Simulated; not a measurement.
Task: All-electron atom: No2+ in [Rn] 5f14. Method: non-relativistic Kohn-Sham, AM05, spin-polarised, spherical densities, point nucleus; relativity is left out, which matters for an element this heavy; computed with a radial shooting solver on a logarithmic mesh with Libxc functionals. Some entries of the table are withheld. Estimate them.

| orbital | occ. | eigenvalue (hartree) | <r^2> (bohr^2) | r(max) (bohr) |
|---|---|---|---|---|
| 1s | 2 | -4571.948 | 0.0002933 | 0.009844 |
| 2s | 2 | -809.8530 | 0.004468 | 0.05311 |
| 2p | 6 | (1) | 0.003271 | 0.04104 |
| 3s | 2 | -211.0585 | 0.02650 | 0.1426 |
| 3p | 6 | -199.2985 | 0.02404 | 0.1333 |
| 3d | 10 | -177.2841 | 0.01801 | 0.1034 |
| 4s | 2 | -56.10746 | 0.1149 | 0.3070 |
| 4p | 6 | -50.47490 | 0.1141 | 0.3027 |
| 4d | 10 | -39.90587 | 0.1102 | 0.2888 |
| 4f | 14 | (2) | 0.09758 | 0.2398 |
| 5s | 2 | -12.47731 | 0.4612 | 0.6139 |
| 5p | 6 | -10.15206 | 0.4947 | 0.6275 |
| 5d | 10 | -6.00410 | 0.5905 | 0.6598 |
| 6s | 2 | -1.96871 | 2.452 | 1.330 |
| 6p | 6 | -1.34459 | (3) | 1.460 |
| 5f | 14 | -1.06177 | (4) | 0.7570 |
| 6d | 0 | (5) | 7.285 | (6) |

Result: 
(1) 2p eigenvalue (hartree): -786.4166
(2) 4f eigenvalue (hartree): -25.08493
(3) 6p <r^2> (bohr^2): 3.151
(4) 5f <r^2> (bohr^2): 1.136
(5) 6d eigenvalue (hartree): -0.50254
(6) 6d r(max) (bohr): 1.998

Time and hardware: the calculation behind this took 0.43 s (wall time) on one thread (processor not recorded).
